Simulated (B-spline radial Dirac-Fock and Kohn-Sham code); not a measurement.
## Subshell photoionisation cross sections of Rn against photon energy

System: neutral radon, [Xe] 4f14 5d10 6s2 6p6.

The run's input, task.json:

```json
{"items": [{
  "Z": 86,
  "q": 0,
  "cfg": [[1, 0, 2], [2, 0, 2], [2, 1, 6], [3, 0, 2], [3, 1, 6], [3, 2, 10], [4, 0, 2], [4, 1, 6], [4, 2, 10], [4, 3, 14], [5, 0, 2], [5, 1, 6], [5, 2, 10], [6, 0, 2], [6, 1, 6]],
  "A": 222,
  "rrms": 5.6915,
  "do": ["binding", "quiet", "photo", "scan"],
  "hv": [21.22, 40.81, 60, 80, 100, 150, 200, 300, 400, 600, 800, 1000, 1253.6, 1486.9, 2000, 2984.4, 4000, 5414.7, 6000, 8047.8, 9251.7, 12000, 15000, 17479.3, 22162.9, 30000, 40000, 59318.2, 80000, 100000, 150000, 200000]
}]}
```

Run with: `python xray_run.py task.json out`

Model: the independent-particle Dirac-Slater model, thresholds from Dirac-Fock. Program: a B-spline atomic structure program. Values are in kb; a dash marks an energy below the computed threshold. Values for outer subshells far above threshold carry numerical ripple of a few per cent.

```tsv
hν (eV)	2p1/2	4f5/2	5p1/2	5p3/2	5d3/2
60	–	–	–	–	4340
80	–	–	–	–	10300
100	–	–	–	–	3470
150	–	–	–	589	486
200	–	–	202	298	125
300	–	396	56.1	178	64.7
400	–	1770	32.8	132	69.3
600	–	1490	21.2	83.2	63.0
800	–	895	16.2	57.3	50.1
1000	–	542	12.8	41.7	38.8
1253.6	–	303	10.1	29.9	28.5
1486.9	–	189	8.29	23.2	22.0
2000	–	77.9	5.67	14.4	13.2
2984.4	–	21.1	3.18	7.14	5.83
4000	–	7.55	2.01	4.16	2.99
5414.7	–	2.46	1.19	2.28	1.40
6000	–	1.67	0.987	1.84	1.07
8047.8	–	0.526	0.568	0.983	0.476
9251.7	–	0.300	0.431	0.722	0.318
12000	–	0.102	0.250	0.395	0.145
15000	–	0.0396	0.153	0.229	0.0716
17479.3	11.9	0.0204	0.109	0.156	0.0437
22162.9	6.59	0.00718	0.0626	0.0852	0.0199
30000	2.97	0.00185	0.0299	0.0379	0.00698
40000	1.35	0.000500	0.0143	0.0169	0.00251
59318.2	0.442	8.18e-05	0.00505	0.00538	0.000595
80000	0.186	2.07e-05	0.00223	0.00219	0.000196
100000	0.0970	7.51e-06	0.00120	0.00111	8.56e-05
150000	0.0296	1.22e-06	0.000382	0.000316	1.91e-05
200000	0.0129	3.45e-07	0.000170	0.000130	6.67e-06
```

At 200000 eV the multipoles beyond E1 give 51.5 % of 2p1/2, 87.2 % of 4f5/2, 50.2 % of 5p1/2, 52.0 % of 5p3/2, 72.3 % of 5d3/2.
